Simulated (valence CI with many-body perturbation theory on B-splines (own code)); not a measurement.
## Rf⁴¹⁺ in brief

Computed by valence CI with perturbative core correlation (CI+MBPT): three valence electrons over a frozen Dirac-Fock core [Kr] 4d10 4f14, a basis of 11 s, 11 p, 9 d, 7 f, 5 g, 2 h, 1 i functions for each j, with the one-electron correlation potential Σ1, the two-electron term Σ2, the three-electron term Σ3, Breit, model QED; selected CI, second order for the rest (own B-spline code, finite nucleus).

No measured spectrum was set against this ion. As an estimate, large intervals hold to a few tenths of a per cent, small ones and those within an open d or f shell to about a per cent. The list stops below the first excitations out of the core. The start configuration was taken from a lighter ion of the sequence.

Levels are named by their leading jj configuration (3d3/2^4 stands for four electrons in 3d with j = 3/2), which in mixed levels can hold well under half, so a name can repeat and another be missing.

Rates and lifetimes use the calculated energies. Strong lines usually hold to 10 to 20 %, long lifetimes can be off by a factor of two.

Q: What is the ground level?

A: (5s^2 5p1/2) J=1/2, composition 100 % 5s²5p ²P°, g = 0.660.

Q: Where does the other parity begin?

A: At (5s 5p1/2^2) J=1/2, 94.15 eV.

Q: Among levels below 302.83 eV, which E1 lines absorb most strongly from the ground level?

A: to (5s 5p1/2 5p3/2) J=3/2 at 4.701 nm, f = 0.852; to (5s 5p1/2 5p3/2) J=1/2 at 4.689 nm, f = 0.648; to (5s 5p1/2^2) J=1/2 at 13.17 nm, f = 0.128.

Q: What is the ionisation energy?

A: 1709.9 eV.

Q: Name the longest-lived excited levels whose lifetime is computed, and their main decay.

A: (5s^2 5p3/2) J=3/2 at 165.18 eV lives 14.7 ns, mostly by E1 to (5s 5p1/2^2) J=1/2.

Q: How well does LS coupling describe the low levels?

A: Among the lowest 7 levels the leading LS term, summed over configurations, holds 76 % on average. For single configurations the figures are 76 % in LS and 99 % in jj coupling. Terms mix most in the J = 1/2 level at 94.15 eV, where the leading one holds 50 %.

Cost: the run behind this needed 86 s (wall time) on one thread of Arm Neoverse V1. The host was shared with other jobs, which can slow a run.
